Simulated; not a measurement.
A set of 12 reactions (atomization), with CCSD(T)/CBS values in kJ/mol:

```tsv
reaction	ΔE
`[AlH2][NH][SiH2]Cl` → Al• + Cl• + 5 H• + N• + Si•	2789.3
`[SiH3]C1NCS1` → 2 C• + 7 H• + N• + S• + Si•	4142.3
`BC1=C(S)C1` → B• + 3 C• + 5 H• + S•	3864.7
`CCC(C)(CC)CC` → 8 C• + 18 H•	10375.4
`[CH3][AlH][SiH3]` → Al• + C• + 7 H• + Si•	3062.7
`FC1C=C[SiH2]1` → 3 C• + F• + 5 H• + Si•	3906.5
`CC(C)=CF` → 4 C• + F• + 7 H•	4878.2
`[Cl][In]([Cl])[Cl]` → 3 Cl• + In•	1004.8
`BC#[C][Zn][CH2][SeH]` → B• + 3 C• + 5 H• + Se• + Zn (atom)	3889.6
`F[BH][SnH2][SiH3]` → B• + F• + 6 H• + Si• + Sn•	2964.6
`C=C([SeH])CN` → 3 C• + 7 H• + N• + Se•	4476.4
`[SeH][SiH]1BO1` → B• + 3 H• + O• + Se• + Si•	2390.0
```

Isolated molecules relaxed with PBE0-D4/def2-TZVP; ΔE leaves out vibrations. CCSD(T)/CBS adds triple-zeta CCSD(T) − MP2 to the extrapolated MP2 energy (def2 sets, frozen cores). This one scheme is used for every species, atoms too. DFT in def2-TZVPP. B3LYP here is the variant with VWN-RPA as its local correlation; programs differ in this. No spin–orbit coupling; open shells (•) take unrestricted orbitals. Spin–orbit coupling would lower the free atoms: a little for Al, B, C, Cl, F, O, S, Si; clearly for Se; strongly for In, Sn. def2 core potentials past Kr. For In, Se, Sn outer-core shells are correlated without core-valence functions, so the limit isn't a true one: a few kJ/mol of doubt a bond, and 10 to 20 or more in all where bonds break to atoms. Scalar relativity is left out up to krypton. One conformer a species, not always the lowest.

Q: Give the mean, mean absolute and largest difference (level minus CCSD(T)/CBS, kJ/mol) for: PBE-D4, r2SCAN-D4, PBE0-D4, ωB97M-V, B2PLYP, PBE, B3LYP, HF/def2-TZVPP, MP2/def2-TZVPP, CCSD/def2-TZVPP, CCSD(T)/def2-TZVPP, HF/def2-QZVPP, MP2/def2-QZVPP, HF/CBS(def2). (Best estimate.)

A: the program gave:
```
             level     mean  mean absolute  largest
            PBE-D4     74.8           86.4    172.0
         r2SCAN-D4     16.2           20.2     71.7
           PBE0-D4     16.7           39.6     90.4
           ωB97M-V     12.2           14.7     45.4
            B2PLYP    -45.6           45.6   -108.1
               PBE     50.7           73.7    151.3
             B3LYP    -42.6           43.6    -96.1
     HF/def2-TZVPP  -1050.0         1050.0  -2487.2
    MP2/def2-TZVPP    -44.9           48.6   -121.9
   CCSD/def2-TZVPP   -159.4          159.4   -320.1
CCSD(T)/def2-TZVPP    -99.6           99.6   -203.4
     HF/def2-QZVPP  -1045.2         1045.2  -2480.7
    MP2/def2-QZVPP     13.9           31.4     70.5
      HF/CBS(def2)  -1044.5         1044.5  -2479.4
```

The largest T1 diagnostic in the set is 0.018, for Al• (customary mark 0.045).

CCSD(T)/CBS is a level of theory with its own doubt, and the functionals carry their triple-zeta basis error, so these figures describe this set and don't rank the functionals.

Wall times of runs on species here (4 to 26 atoms): PBE-D4/def2-TZVPP single point (12 runs), 1.3 to 8 s each on 2 to 6 threads, plus one NVIDIA H100 GPU for 2 of the runs; r2SCAN-D4/def2-TZVPP single point (12 runs), 2.5 to 8.5 s each on 2 to 6 threads, plus one NVIDIA H100 GPU for 2 of the runs; B97M-V/def2-TZVPP single point (9 runs), 3.5 to 15 s each on 2 to 6 threads, plus one NVIDIA H100 GPU for 2 of the runs; MP2/def2-QZVPP single point (11 runs), 6.5 to 46 s each on 2 to 6 threads, plus one NVIDIA H100 GPU for one of the runs; PBE0-D4/def2-TZVP relaxation (12 runs), 9 to 57 s each on 2 to 6 threads, plus one NVIDIA H100 GPU for 2 of the runs; PBE0-D4/def2-TZVP vibrational analysis (8 runs), 45 s to 3.9 min each on 2 to 4 threads, plus one NVIDIA H100 GPU for one of the runs. They ran on various AMD EPYC, Arm Neoverse and Intel Xeon processors (where recorded). Some hosts and some GPUs were shared with other jobs. The program was a development build.
